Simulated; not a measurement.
Task: Coherent X-ray form factor from a spherical all-electron density. Method: scalar-relativistic Kohn-Sham, PBE, spin-polarised, spherical densities, point nucleus; computed with a radial shooting solver on a logarithmic mesh with Libxc functionals.

| sin(theta)/lambda (1/angstrom) | f0 (electrons) |
|---|---|
| 0.05 | 85.142 |
| 0.1 | 82.739 |
| 0.15 | 79.235 |
| 0.2 | 75.171 |
| 0.25 | 71.008 |
| 0.3 | 67.043 |
| 0.4 | 60.084 |
| 0.5 | 54.247 |
| 0.6 | 49.165 |
| 0.8 | 40.749 |
| 1 | 34.348 |
| 1.25 | 28.210 |
| 1.5 | 23.383 |
| 2 | 17.050 |

The species is in the configuration that NIST lists as its ground one. Which atom or ion scatters so?

Result: The thorium ion Th4+, [Rn]. Extrapolating in s^2 from the first two rows gives f0(0) = 85.9, near the electron count 86; among species with that count, the fall with angle is slower the higher Z, and the table is that of Z = 90; from so few rows the species is fixed only to a neighbour or two.

The run behind this needed 0.39 s of wall time on one thread (processor not recorded).
